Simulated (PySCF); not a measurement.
# Ionisation and electron attachment of dibromodifluoromethane

Molecule: dibromodifluoromethane, `FC(F)(Br)Br` (CBr2F2). Optimised structure (Å), atoms numbered from 1:
```
F    -0.0375   -0.9538   -1.0296
C    -0.0050   -0.1216   -0.0002
F    -0.0769   -0.8368    1.1119
Br   -1.5286    1.0652   -0.0925
Br    1.6652    0.8527   -0.0240
```

Energies: ωB97X-D3(BJ)/ma-def2-TZVP (PySCF, density fitting, integration grid level 2) on PBE0-D3(BJ)/ma-def2-SVP structures. The prefix ma- adds one diffuse s and one diffuse p function on all atoms but H. Thermal corrections: PBE0-D3(BJ)/ma-def2-SVP frequencies, unscaled, ideal gas at 298.15 K and 1 bar, quasi-RRHO entropy.

Frontier levels of the parent: HOMO -11.07 eV, LUMO 0.27 eV.

Oxidation to the radical cation:
* Vertical ionisation energy (electronic): 11.22 eV
* Adiabatic ionisation energy (with zero-point energy): 10.76 eV
* Adiabatic, electronic part: 10.75 eV
* Vertical gap at the product's structure: 10.18 eV
* Inner reorganisation energy (four-point): 1041 meV
* Relaxation of product / of parent: 465 / 576 meV
* ⟨S²⟩ of the product: 0.757
* Largest spin populations: Br5 0.51, Br4 0.51
* Largest changes of atomic charge: Br5 0.39, Br4 0.39
* Distances that move most (Å): F1–C2 1.324 → 1.285; C2–F3 1.324 → 1.286; C2–Br4 1.934 → 1.964; C2–Br5 1.934 → 1.964
* Potential in DMF: 8.31 V absolute, 3.77 V against Fc+/Fc computed at 4.54 V (solvation -4 → -239 kJ/mol)

Vertical electron affinity to the radical anion: -0.16 eV. The product does not keep its bonds on relaxation, so no adiabatic value is given. The value is negative, so the extra electron is not bound, and the number hangs on the basis.

Solvents are IEF-PCM continua (electrostatics only, gas-phase structures); absolute potentials refer to an electron at rest in vacuum. Fc+/Fc in DMF, 4.54 V, is ωB97X-D3(BJ)/ma-def2-TZVP on PBE0-D3(BJ)/def2-SVP structures with GFN2-xTB thermal terms. Benchmark calculations put it near 5.0 V in acetonitrile and DMSO, so it is about 0.5 V low, and the value against it can read up to that much too high.

Measured values (NIST Chemistry WebBook, evaluated or the median of agreeing entries): vertical ionisation energy 11.18 eV (computed 11.22, difference 0.04); adiabatic ionisation energy 11.03 eV (computed 10.76, difference -0.27).

Note: spin-orbit coupling is left out of the energies, which matters for open shells on the heavier atoms; atoms from Ga to Kr are treated without relativity.

Hardware: 1 thread of Arm Neoverse V1, shared with other jobs. Command: `OMP_NUM_THREADS=1 python redox_run.py task.json out`. Structures, frequencies and single points: 23 min.
